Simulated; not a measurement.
The numbers below are computed, except where a source is named.
Ti2+, 20 electrons, occupied as [Ar] 3d1 4s1 (not the ground configuration). Level of theory: non-relativistic Kohn-Sham, PBE, spin-polarised, spherical densities, point nucleus; open shells are filled with parallel spins first (a radial shooting solver on a logarithmic mesh with Libxc functionals).

Normalised radial functions P(r) = r R(r), r in bohr:

```
   r/bohr * 3d up (the largest magnitude, 0.857, reaches the edge; | marks zero)
 0.002965 *
 0.003369 *
  0.00386 *
 0.004387 *
 0.005027 *
 0.005713 *
 0.006493 *
 0.007439 *
 0.008455 *
 0.009687 *
  0.01101 *
  0.01261 *
  0.01434 *
  0.01629 *
  0.01867 *
  0.02122 *
  0.02431 *
  0.02763 *
  0.03165 *
  0.03597 *
  0.04088 *
  0.04684 *
  0.05324 *
  0.06099 |*
  0.06932 |*
  0.07942 |*
  0.09026 | *
   0.1026 | *
   0.1175 |  *
   0.1336 |   *
    0.153 |     *
   0.1739 |       *
   0.1993 |         *
   0.2265 |            *
   0.2574 |               *
   0.2949 |                    *
   0.3352 |                        *
    0.384 |                             *
   0.4365 |                                  *
   0.5001 |                                       *
   0.5684 |                                            *
    0.646 |                                                *
   0.7401 |                                                    *
   0.8411 |                                                      *
   0.9637 |                                                      *
    1.095 |                                                     *
    1.255 |                                                  *
    1.426 |                                             *
    1.621 |                                        *
    1.857 |                                  *
    2.111 |                            *
    2.418 |                     *
    2.748 |                *
    3.149 |           *
    3.579 |       *
    4.067 |    *
     4.66 | *
    5.296 |*
    6.068 |*
    6.896 *
    7.901 *
     8.98 *
```

3d up: eigenvalue -25.592 eV, 0 radial nodes, <r> = 1.31 bohr, 90 % of the charge inside 2.19 bohr.

Cost: the calculation behind this took 0.13 s of wall time on one thread (processor not recorded).
